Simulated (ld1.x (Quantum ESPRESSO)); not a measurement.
Building the PAW potential for Po (Z = 84) (LDA (PZ), fully relativistic).

Input for ld1.x (Quantum ESPRESSO) 7.5:

```
&input
   title='Po', zed=84., rel=2, dft='PZ', iswitch=3,
   config='[Xe] 4f14 5d10 6s2 6p3', rel_dist='average',
   nld=5, rlderiv=2.65, eminld=-5.0, emaxld=5.0, deld=0.02
 /
 &inputp
   pseudotype=3, lpaw=.true., tm=.true., lloc=-1, rcloc=2.40,
   nlcc=.false.,
   which_augfun='PSQ', rmatch_augfun_nc=.true.,
   file_pseudopw='Po.UPF', file_wfcaegen='ae.wfc', file_wfcncgen='nc.wfc', file_beta='beta', file_chi='chi', file_wfcusgen='us.wfc'
 /
6
6S  1  0   2.00   0.00  1.55  1.80  0.0
6S  1  0   0.00  -0.75  1.55  1.80  0.0
6P  2  1   3.00   0.00  2.20  2.45  0.0
6P  2  1   0.00   0.95  2.20  2.45  0.0
5D  3  2  10.00   0.00  1.55  2.05  0.0
5D  3  2   0.00  -1.65  1.55  2.05  0.0
 &test
   configts(1)='5d10 6s2 6p3'
 /
```

Command:

```bash
ld1.x < Po.in > Po.out
```

The program printed (shortened: banner, matrices, multipoles, cross overlaps and the repeated all-electron block are left out):

```
Program LD1 v.7.5
     --------------------------- All-electron run ----------------------------

     Po
     dirac relativistic calculation

     atomic number is 84.00
     dft =PZ   lsd =0 sic =0 latt =0  beta=0.20 tr2=1.0E-14
     Exchange-correlation= PZ
                           (   1   1   0   0   0   0   0)
     mesh =1283 r(mesh) =  98.90732 a.u. xmin = -7.00 dx = 0.01250
     1 Ry =  13.60569312 eV, c = 137.03599908

     n l j   nl                  e(Ry)          e(Ha)          e(eV)
     Spin orbit split results
     1 0 0.5 1S 1( 2.00)     -6839.1308     -3419.5654    -93051.1147
     2 0 0.5 2S 1( 2.00)     -1233.8042      -616.9021    -16786.7607
     2 1 0.5 2P 1( 2.00)     -1186.1638      -593.0819    -16138.5812
     2 1 1.5 2P 1( 4.00)     -1005.7645      -502.8823    -13684.1237
     3 0 0.5 3S 1( 2.00)      -299.8456      -149.9228     -4079.6072
     3 1 0.5 3P 1( 2.00)      -278.2805      -139.1403     -3786.1997
     3 1 1.5 3P 1( 4.00)      -237.7565      -118.8782     -3234.8413
     4 0 0.5 4S 1( 2.00)       -70.1500       -35.0750      -954.4395
     4 1 0.5 4P 1( 2.00)       -60.7386       -30.3693      -826.3904
     4 1 1.5 4P 1( 4.00)       -50.6657       -25.3328      -689.3414
     3 2 1.5 3D 1( 4.00)      -202.4797      -101.2399     -2754.8770
     3 2 2.5 3D 1( 6.00)      -193.9183       -96.9591     -2638.3926
     5 0 0.5 5S 1( 2.00)       -13.2359        -6.6180      -180.0840
     5 1 0.5 5P 1( 2.00)        -9.9117        -4.9559      -134.8561
     5 1 1.5 5P 1( 4.00)        -7.8973        -3.9487      -107.4483
     4 2 1.5 4D 1( 4.00)       -35.3719       -17.6860      -481.2592
     4 2 2.5 4D 1( 6.00)       -33.4927       -16.7464      -455.6914
     4 3 2.5 4F 1( 6.00)       -13.5780        -6.7890      -184.7381
     4 3 3.5 4F 1( 8.00)       -13.1383        -6.5692      -178.7558
     5 2 1.5 5D 1( 4.00)        -3.2200        -1.6100       -43.8104
     5 2 2.5 5D 1( 6.00)        -2.9648        -1.4824       -40.3378
     6 0 0.5 6S 1( 2.00)        -1.8523        -0.9262       -25.2025
     6 1 0.5 6P 1( 1.00)        -1.1259        -0.5629       -15.3182
     6 1 1.5 6P 1( 2.00)        -0.9155        -0.4577       -12.4554
     Averaged results
     1 0     1S 1( 2.00)     -6839.1308     -3419.5654    -93051.1147
     2 0     2S 1( 2.00)     -1233.8042      -616.9021    -16786.7607
     2 1     2P 1( 6.00)     -1065.8976      -532.9488    -14502.2762
     3 0     3S 1( 2.00)      -299.8456      -149.9228     -4079.6072
     3 1     3P 1( 6.00)      -251.2645      -125.6322     -3418.6274
     4 0     4S 1( 2.00)       -70.1500       -35.0750      -954.4395
     4 1     4P 1( 6.00)       -54.0233       -27.0116      -735.0244
     3 2     3D 1(10.00)      -197.3429       -98.6714     -2684.9864
     5 0     5S 1( 2.00)       -13.2359        -6.6180      -180.0840
     5 1     5P 1( 6.00)        -8.5688        -4.2844      -116.5842
     4 2     4D 1(10.00)       -34.2444       -17.1222      -465.9186
     4 3     4F 1(14.00)       -13.3267        -6.6634      -181.3196
     5 2     5D 1(10.00)        -3.0669        -1.5334       -41.7268
     6 0     6S 1( 2.00)        -1.8523        -0.9262       -25.2025
     6 1     6P 1( 3.00)        -0.9856        -0.4928       -13.4097

     final scf error:  1.4E-15 reached in  30 iterations

     Etot =  -44471.233752 Ry,  -22235.616876 Ha, -605061.959232 eV

     Ekin =   52257.639714 Ry,   26128.819857 Ha,  711001.409277 eV
     Encl = -112938.519610 Ry,  -56469.259805 Ha,-1536606.839580 eV
     Eh   =   16999.581900 Ry,    8499.790950 Ha,  231291.094547 eV
     Exc  =    -789.935755 Ry,    -394.967878 Ha,  -10747.623476 eV

     normalization and overlap integrals

     s(1S/1S) =  1.000000  <r> =   0.0155  <r2> =    0.0003  r(max) =   0.0095
     s(2S/2S) =  1.000000  <r> =   0.0647  <r2> =    0.0050  r(max) =   0.0554
     s(2P/2P) =  1.000000  <r> =   0.0529  <r2> =    0.0035  r(max) =   0.0410
     s(2P/2P) =  1.000000  <r> =   0.0621  <r2> =    0.0047  r(max) =   0.0483
     s(3S/3S) =  1.000000  <r> =   0.1682  <r2> =    0.0325  r(max) =   0.1563
     s(3P/3P) =  1.000000  <r> =   0.1588  <r2> =    0.0295  r(max) =   0.1450
     s(3P/3P) =  1.000000  <r> =   0.1755  <r2> =    0.0358  r(max) =   0.1603
     s(4S/4S) =  1.000000  <r> =   0.3701  <r2> =    0.1548  r(max) =   0.3523
     s(4P/4P) =  1.000000  <r> =   0.3705  <r2> =    0.1564  r(max) =   0.3479
     s(4P/4P) =  1.000000  <r> =   0.4056  <r2> =    0.1870  r(max) =   0.3797
     s(3D/3D) =  1.000000  <r> =   0.1521  <r2> =    0.0272  r(max) =   0.1248
     s(3D/3D) =  1.000000  <r> =   0.1572  <r2> =    0.0289  r(max) =   0.1296
     s(5S/5S) =  1.000000  <r> =   0.8092  <r2> =    0.7336  r(max) =   0.7552
     s(5P/5P) =  1.000000  <r> =   0.8584  <r2> =    0.8300  r(max) =   0.7840
     s(5P/5P) =  1.000000  <r> =   0.9468  <r2> =    1.0101  r(max) =   0.8665
     s(4D/4D) =  1.000000  <r> =   0.4081  <r2> =    0.1924  r(max) =   0.3703
     s(4D/4D) =  1.000000  <r> =   0.4192  <r2> =    0.2027  r(max) =   0.3797
     s(4F/4F) =  1.000000  <r> =   0.4262  <r2> =    0.2162  r(max) =   0.3309
     s(4F/4F) =  1.000000  <r> =   0.4322  <r2> =    0.2223  r(max) =   0.3351
     s(5D/5D) =  1.000000  <r> =   1.1516  <r2> =    1.5271  r(max) =   0.9818
     s(5D/5D) =  1.000000  <r> =   1.1916  <r2> =    1.6367  r(max) =   1.0067
     s(6S/6S) =  1.000000  <r> =   2.0145  <r2> =    4.5644  r(max) =   1.7668
     s(6P/6P) =  1.000000  <r> =   2.4008  <r2> =    6.5415  r(max) =   2.0528
     s(6P/6P) =  1.000000  <r> =   2.7085  <r2> =    8.3202  r(max) =   2.2972

     ------------------------ End of All-electron run ------------------------

     --------------------- Generating PAW atomic setup --------------------

      Generating local potential from pseudized AE potential:
      Matching radius rcloc =   2.4000

      Local pseudo, rcloc= 2.385 Estimated cut-off energy=     4.22 Ry

      Computing core charge for PAW:

       r > 0.82 : true rho core
       r < 0.82 : rho core = a sin(br)/r    a=  34.73  b=   2.98

      Integrated core pseudo-charge :  15.21

     Fully relativistic calculation: |psi|^2

     Wfc 6S LC norm =  0.99986042 SC norm =  0.00013795 missing  0.00000163
     Speed at rcutus      1.082 a.u.,  v/c =  0.007894,  (v/c)^2 =  0.00006231

     Wfc 6P LC norm =  0.99990416 SC norm =  0.00009536 missing  0.00000048
     Speed at rcutus      0.619 a.u.,  v/c =  0.004516,  (v/c)^2 =  0.00002040

     Wfc 6P LC norm =  0.99992540 SC norm =  0.00006974 missing  0.00000486
     Speed at rcutus      0.695 a.u.,  v/c =  0.005073,  (v/c)^2 =  0.00002574

     Wfc 5D LC norm =  0.99959577 SC norm =  0.00040421 missing  0.00000002
     Speed at rcutus      0.236 a.u.,  v/c =  0.001722,  (v/c)^2 = -0.00000296

     Wfc 5D LC norm =  0.99962070 SC norm =  0.00037913 missing  0.00000017
     Speed at rcutus      0.179 a.u.,  v/c =  0.001304,  (v/c)^2 = -0.00000170
      Wfc-us  6S rcutus= 1.812  Estimated cut-off energy=    13.68 Ry
      Wfc-us  6S rcutus= 1.812  Estimated cut-off energy=    15.26 Ry
      Wfc-us  6P rcutus= 2.445  Estimated cut-off energy=    13.06 Ry
      Wfc-us  6P rcutus= 2.445  Estimated cut-off energy=    12.70 Ry
      Wfc-us  6P rcutus= 2.445  Estimated cut-off energy=    20.40 Ry
      Wfc-us  6P rcutus= 2.445  Estimated cut-off energy=    17.27 Ry
      Wfc-us  5D rcutus= 2.053  Estimated cut-off energy=    29.27 Ry
      Wfc-us  5D rcutus= 2.053  Estimated cut-off energy=    29.12 Ry
      Wfc-us  5D rcutus= 2.053  Estimated cut-off energy=    49.78 Ry
      Wfc-us  5D rcutus= 2.053  Estimated cut-off energy=    48.76 Ry

     Required augmentation: PSQ   radius:    2.450000

     Q pseudized with Bessel functions
     Expected ecutrho=     174.1229 due to l1=  2   l2=  2

     Estimated PAW energy = -928.095570 Ryd

     ------------------- End of pseudopotential generation -------------------

     Computing logarithmic derivative in   2.65237
     Computing logarithmic derivative in   2.65237
     Computing the partial wave expansion
     R is outside the sphere for l=    0 j= 0.50
     R is outside the sphere for l=    0 j= 0.50
     R is outside the sphere for l=    1 j= 0.50
     R is outside the sphere for l=    1 j= 0.50
     R is outside the sphere for l=    1 j= 1.50
     R is outside the sphere for l=    1 j= 1.50
     R is outside the sphere for l=    2 j= 1.50
     R is outside the sphere for l=    2 j= 1.50
     R is outside the sphere for l=    2 j= 2.50
     R is outside the sphere for l=    2 j= 2.50

     ---------------------- Testing the pseudopotential ----------------------

     Po
     dirac relativistic calculation

     atomic number is 84.00   valence charge is 16.00
     dft = SLA  PZ   NOGX NOGC   lsd =0 sic =0 latt =0  beta=0.20 tr2=1.0E-14
     mesh =1283 r(mesh) =  98.90732 xmin = -7.00 dx = 0.01250

     n l  j  nl             e AE (Ry)       e PS (Ry)    De AE-PS (Ry)
     3 2 1.5 5D   1( 4.00)       -3.22000       -3.22000        0.00000
     3 2 2.5 5D   1( 6.00)       -2.96477       -2.96477        0.00000
     1 0 0.5 6S   1( 2.00)       -1.85235       -1.85235        0.00000
     2 1 0.5 6P   1( 1.00)       -1.12587       -1.12587        0.00000
     2 1 1.5 6P   1( 2.00)       -0.91546       -0.91546        0.00000

     eps = 6.0E-15  iter =  4

     Etot =  -44471.233752 Ry,  -22235.616876 Ha, -605061.959232 eV
     Etotps =  -928.095578 Ry,    -464.047789 Ha,  -12627.383618 eV

     Ekin =     341.675502 Ry,     170.837751 Ha,    4648.732034 eV
     Encl =    -613.068461 Ry,    -306.534230 Ha,   -8341.221342 eV
     Ehrt =     133.233103 Ry,      66.616552 Ha,    1812.728717 eV
     Ecxc =    -789.935722 Ry,    -394.967861 Ha,  -10747.623027 eV

     ---------------------- End of pseudopotential test ----------------------
```

Generation and configuration tests took about 1.7 s on one core of a shared server CPU.

Transferability test of the new file with ld1.x, input:

```
&input
   title='Po', zed=84., rel=2, dft='PZ', iswitch=2,
   config='[Xe] 4f14 5d10 6s2 6p3', rel_dist='average'
 /
 &test
   file_pseudo='Po.UPF', nconf=8,
   configts(1)='5d10 6s2 6p3',
   configts(2)='5d10 6s2 6p4',
   configts(3)='5d10 6s2 6p2',
   configts(4)='5d10 6s2 6p1',
   configts(5)='5d10 6s0 6p6',
   configts(6)='5d10 6s2 6p0',
   configts(7)='5d10 6s1 6p5',
   configts(8)='5d9 6s2 6p4'
 /
```

```bash
ld1.x < Po.test.in > Po.test.out
```

Pseudopotential blocks of its output, shortened (energy terms left out):

```
     ---------------------- Testing the pseudopotential ----------------------

     n l  j  nl             e AE (Ry)       e PS (Ry)    De AE-PS (Ry)
     3 2 1.5 5D   1( 4.00)       -3.22000       -3.22000        0.00000
     3 2 2.5 5D   1( 6.00)       -2.96477       -2.96477        0.00000
     1 0 0.5 6S   1( 2.00)       -1.85235       -1.85235        0.00000
     2 1 0.5 6P   1( 1.00)       -1.12587       -1.12587        0.00000
     2 1 1.5 6P   1( 2.00)       -0.91546       -0.91546        0.00000

     eps = 5.9E-15  iter =  4

     Etot =  -44471.233752 Ry,  -22235.616876 Ha, -605061.959231 eV
     Etotps =  -928.095578 Ry,    -464.047789 Ha,  -12627.383618 eV

     ---------------------- End of pseudopotential test ----------------------
```

The test run then stopped with an error in new_paw_hamiltonian: “negative rho”.
